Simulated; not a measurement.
The silicon ion Si3+, configuration [He] 2s2 2p5.75 3s1 3d0.25 (fractional occupations, a model configuration). Calculated with a radial shooting solver on a logarithmic mesh with Libxc functionals: Dirac Kohn-Sham, SOGGA, spin-unpolarised, spherical densities, finite nucleus; open shells fill j = l - 1/2 first; Fermi nuclear charge, rms radius 3.1224 fm.

Normalised radial functions P(r) = r R(r) (large component), r in bohr:

r	1s1/2	2p1/2
0.004593	0.4433	0.0021
0.005179	0.4955	0.0026
0.005839	0.5531	0.0032
0.006637	0.6213	0.0041
0.007483	0.6918	0.0051
0.008437	0.7692	0.0064
0.009589	0.8597	0.0081
0.01081	0.9522	0.0102
0.01219	1.0525	0.0127
0.01385	1.1680	0.0162
0.01562	1.2840	0.0202
0.01775	1.4156	0.0256
0.02002	1.5455	0.0319
0.02257	1.6806	0.0397
0.02565	1.8287	0.0500
0.02892	1.9689	0.0620
0.03261	2.1078	0.0767
0.03706	2.2507	0.0959
0.04179	2.3755	0.1178
0.04712	2.4867	0.1442
0.05355	2.5846	0.1781
0.06038	2.6513	0.2160
0.06808	2.6880	0.2607
0.07737	2.6883	0.3165
0.08724	2.6478	0.3771
0.09836	2.5648	0.4460
0.1118	2.4284	0.5287
0.126	2.2574	0.6144
0.1421	2.0494	0.7069
0.1615	1.7952	0.8112
0.1821	1.5375	0.9114
0.207	1.2560	1.0170
0.2334	0.9996	1.1104
0.2631	0.7627	1.1932
0.2991	0.5425	1.2636
0.3372	0.3731	1.3071
0.3802	0.2417	1.3240
0.4321	0.1413	1.3088
0.4872	0.0790	1.2620
0.5493	0.0406	1.1844
0.6243	0.0180	1.0716
0.7039	0.0075	0.9436
0.7936	0.0028	0.8018
0.902	0.0008	0.6455
1.017	0.0002	0.5036
1.147	0.0001	0.3745
1.303	0.0000	0.2574
1.469	0.0000	0.1704
1.657	0.0000	0.1056
1.883	0.0000	0.0584
2.123	0.0000	0.0306
2.413	0.0000	0.0138
2.721	0.0000	0.0058
3.068	0.0000	0.0022
3.486	0.0000	0.0006
3.931	0.0000	0.0002
4.432	0.0000	0.0000
5.037	0.0000	0.0000
5.68	0.0000	0.0000
6.404	0.0000	0.0000
7.278	0.0000	0.0000
8.206	0.0000	0.0000

1s1/2: eigenvalue -1828.1 eV, 0 radial nodes, <r> = 0.111 bohr, 90 % of the charge inside 0.199 bohr. 2p1/2: eigenvalue -138.06 eV, 0 radial nodes, <r> = 0.527 bohr, 90 % of the charge inside 0.882 bohr.

Timing: the run behind this took 0.07 s (wall time) on one thread (processor not recorded).
